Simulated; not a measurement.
`C=C[Se][GeH3]` + GeH₄ → `[GeH3][Se][GeH3]` + `C=C`  (formal exchange of groups at the Se–C bond)

Calculated with an electronic-structure code (gas phase, PBE0-D4/def2-TZVP geometries, no zero-point term in ΔE). CCSD(T)/CBS is the MP2 limit (def2-TZVPP, def2-QZVPP) plus CCSD(T) − MP2 in def2-TZVPP, frozen cores. This one scheme is used for every species. DFT in def2-TZVPP. HSE06 is defined as in plane-wave codes. For Ge, Se outer-core shells are correlated without core-valence functions, which leaves a few kJ/mol of doubt a bond. Scalar relativity is left out up to krypton. Each species was taken in one conformer, which may not be the lowest.

(1) Is it downhill or uphill in electronic energy at CCSD(T)/CBS, and by how much? (An estimate is asked.)

(2) What do these levels give: B97M-V, HSE06-D4, ωB97X-V, RPA@PBE/def2-TZVPP, HF/def2-QZVPP, MP2/def2-QZVPP? (Estimate.)

Largest T1 diagnostic among the species: 0.012.

## Answers

(1) The program gave: Downhill: ΔE = -100.9 kJ/mol.

(2) The calculation gave: B97M-V -91.1, HSE06-D4 -98.7, ωB97X-V -97.8, RPA@PBE/def2-TZVPP -93.0, HF/def2-QZVPP -111.5, MP2/def2-QZVPP -99.3 kJ/mol.

Leaving LDA and LC-ωPBE aside and taking each functional with its dispersion term where it has one, the values, not all of them listed here, spread over 17.7 kJ/mol, from BHLYP-D4 to revPBE-D4. LDA lies +7.5 kJ/mol from PBE without D4. At CCSD(T), def2-SVP lies +3.7 kJ/mol from the extrapolated value and def2-TZVPP +3.9 kJ/mol. From r2SCAN to r2SCAN0 (25 % exact exchange), in def2-TZVPP and without D4, ΔE moves by −5.3 kJ/mol.

Wall times of runs on species here (5 to 10 atoms): LC-wPBE/def2-TZVPP single point, 0.65 s on 2 threads; BHLYP-D4/def2-TZVPP single point (4 runs), 0.7 to 4.2 s each on 2 to 4 threads; PBE0-D4/def2-TZVP relaxation (4 runs), 2.5 to 56 s each on 2 to 4 threads; CCSD(T)/def2-TZVPP single point (4 runs), 2.7 s to 4.5 min each on 2 to 4 threads. They ran on AMD EPYC 7R13 or Arm Neoverse V2 (where recorded). Some hosts were shared, and the program was a development build.
